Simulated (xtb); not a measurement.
C3F5, charge +1, singlet, geometry from GFN2-xTB (a state made from the parent by changing its charge). Base run: xtb 6.7.1 with GFN0-xTB.

Here is a job for xtb.
```
$ xtb mol.xyz --gfn 0 --chrg 1 --json

# file mol.xyz
8

F      2.27479348    -0.59279848     0.42279714
C      1.22726971    -0.19312920    -0.16999650
F      1.40767272     0.15677021    -1.38368016
C     -0.02232710    -0.14359112     0.46533909
F     -0.08268116    -0.53174308     1.72323226
C     -1.21246828     0.28832084    -0.13849328
F     -1.27655701     0.68646746    -1.34901993
F     -2.31821091     0.31357021     0.48210449
```

Variants of this job, named by their change:

```csv
change,ΔE vs base (kJ/mol),HOMO-LUMO gap (eV)
base,0.00,2.43
etemp = 3000,-0.93,2.43
file = coord,0.00,2.43
acc = 1000,0.00,2.43
etemp = 10,0.00,2.43
```
